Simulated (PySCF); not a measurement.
# Rn (radon, neutral) across methods

[Xe] 4f14 5d10 6s2 6p5 6d1, one real determinant (an excited configuration). Calculation: PySCF 2.14, in aug-cc-pVQZ-PP with ECP60MDF (7s7p5d3f2g, 92 functions); scalar relativity through the core potential.

```json
{"method": "PBE", "E (hartree)": "-288.3665", "mean ε 6p α (eV)": "-10.539", "mean ε 6p β (eV)": "-9.759", "mean ε 6d α (eV)": "-0.129", "Σ⟨r²⟩ (bohr²)": "84.14", "⟨S²⟩": "2.002"}
{"method": "r2SCAN0", "E (hartree)": "-288.4159", "mean ε 6p α (eV)": "-12.156", "mean ε 6p β (eV)": "-11.204", "mean ε 6d α (eV)": "-0.578", "Σ⟨r²⟩ (bohr²)": "83.62", "⟨S²⟩": "2.003"}
{"method": "UHF", "E (hartree)": "-287.20116", "mean ε 6p α (eV)": "-14.968", "mean ε 6p β (eV)": "-13.693", "mean ε 6d α (eV)": "-1.539", "Σ⟨r²⟩ (bohr²)": "84.81", "⟨S²⟩": "2.006"}
{"method": "PBE0", "E (hartree)": "-288.3561", "mean ε 6p α (eV)": "-11.863", "mean ε 6p β (eV)": "-10.975", "mean ε 6d α (eV)": "-0.572", "Σ⟨r²⟩ (bohr²)": "83.86", "⟨S²⟩": "2.002"}
{"method": "r2SCAN", "E (hartree)": "-288.4654", "mean ε 6p α (eV)": "-10.978", "mean ε 6p β (eV)": "-10.098", "mean ε 6d α (eV)": "-0.139", "Σ⟨r²⟩ (bohr²)": "83.85", "⟨S²⟩": "2.003"}
{"method": "M06-L", "E (hartree)": "-288.4624", "mean ε 6p α (eV)": "-10.374", "mean ε 6p β (eV)": "-9.640", "mean ε 6d α (eV)": "-0.033", "Σ⟨r²⟩ (bohr²)": "84.81", "⟨S²⟩": "2.002"}
```

Estimate the same row for LDA.

E (hartree) = -288.0126; mean ε 6p α (eV) = -10.682; mean ε 6p β (eV) = -9.961; mean ε 6d α (eV) = -0.088; Σ⟨r²⟩ (bohr²) = 83.98; ⟨S²⟩ = 2.001.

⟨L²⟩ = 7.96 against 12 for a pure F term, so this real determinant mixes terms. Energies and moments cover only the electrons outside the core potential. Spin-orbit coupling, absent here, splits the open shell strongly. The outer electron is Rydberg-like, and this basis confines it to a smaller radius and binds it less than a complete one would.
